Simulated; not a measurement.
The B1–H2 bond of BH5O (SMILES B.O) is stretched (multiplicity 1, the rest rigid).
Geometry at rest (charge 0, multiplicity 1):
```xyz
7

B      0.875     0.071     0.378
H      1.255    -1.067     0.382
H      1.392     0.792    -0.436
H      0.662     0.564     1.450
O     -0.731    -0.114    -0.232
H     -0.689    -0.489    -1.122
H     -1.143     0.757    -0.306
```

Cores are frozen in the correlated methods.

The values were computed with Gaussian orbitals.

Energies above the point at 1.199 Å (the B3LYP-D3(BJ) bond length), FIC-MRCISD+Q on CASSCF(2,2)/cc-pVTZ (kcal/mol): 4.73 at 1.079 Å; 2.98 at 1.319 Å; 108.32 at 3.838 Å.

Q: Take the last value as the depth D of a Morse curve D(1 − e^(−a(R − R₀)))², fit a and R₀ to the two near points, and test it at 1.619 and 2.099 Å.

A: 
With D = 108.3, both near points (counted from the curve's value at 1.199 Å) are met by a = 1.55 Å⁻¹ and R₀ = 1.202 Å, so k = 2Da² = 520 kcal/(mol Å²). The curve then gives 24.6 and 61.1 kcal/mol; the level itself gives 24.0 and 61.2, so Morse is off by 0.6 and -0.1.
